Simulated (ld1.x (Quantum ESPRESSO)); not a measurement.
## LDA (PZ) TM dataset for Co (Z = 27), fully relativistic all-electron reference.

* Element: Co (Z = 27)
* Generator: ld1.x (Quantum ESPRESSO) 7.5
* Type: norm-conserving Troullier–Martins (Kleinman–Bylander form)
* Functional: LDA (PZ)
* Relativity: fully relativistic
* Frozen core: [Ne]
* Valence charge: 17
* Reference configuration: 3s2 3p6 3d7 4s2 4p0
* Partial waves: 3s (bound): rc 1.10 bohr; 3p (bound): rc 1.30 bohr; 3d (bound): rc 1.55 bohr
* Local potential: the d channel
* Core correction: a·sin(br)/r model core inside 0.90 bohr

Open shells are filled in proportion to 2j + 1 (rel_dist='average').

Occupied shells without a wave of their own: 4s. They enter only through the test configuration that unscreens the potential, and ld1.x also counts them in the model core charge.

**Question.** Estimate the cutoffs (Ry, on a coarse ladder) from which the occupation-weighted sum of valence levels, in a spherical-Bessel basis at the reference potential, stays within 10 and 1 mRy of its value at 400 Ry.

**Answer.** 120 Ry and 200 Ry.

**Question.** What does a ghost test show?

**Answer.** No extra level below or beside the all-electron valence levels (s, p1/2, p3/2, d3/2, d5/2, f tested).

**Question.** Tests: 3s2 3p6 3d7 4s1 4p0; 3s2 3p6 3d7 4s0 4p0; 3s2 3p6 3d6 4s0 4p0; 3s2 3p6 3d8 4s0 4p0; 3s2 3p6 3d6 4s2 4p1; 3s2 3p6 3d7 4s1.5 4p0; 3s2 3p6 3d7 4s0 4p1. Which has the largest error in its energy relative to the reference configuration, and how large is it?

**Answer.** 3s2 3p6 3d6 4s0 4p0, with -2184 meV (all-electron minus pseudo) on +62.57 eV.

ld1.x takes every shell without a wave as core, so the model core holds the 4s electrons as well and exchange and correlation see them twice. This cancels in the reference configuration, but the file is broken for other ones, and its errors say nothing about a proper core correction.

Timing: the run behind this took 3.4 s of wall time on one thread (processor not recorded).
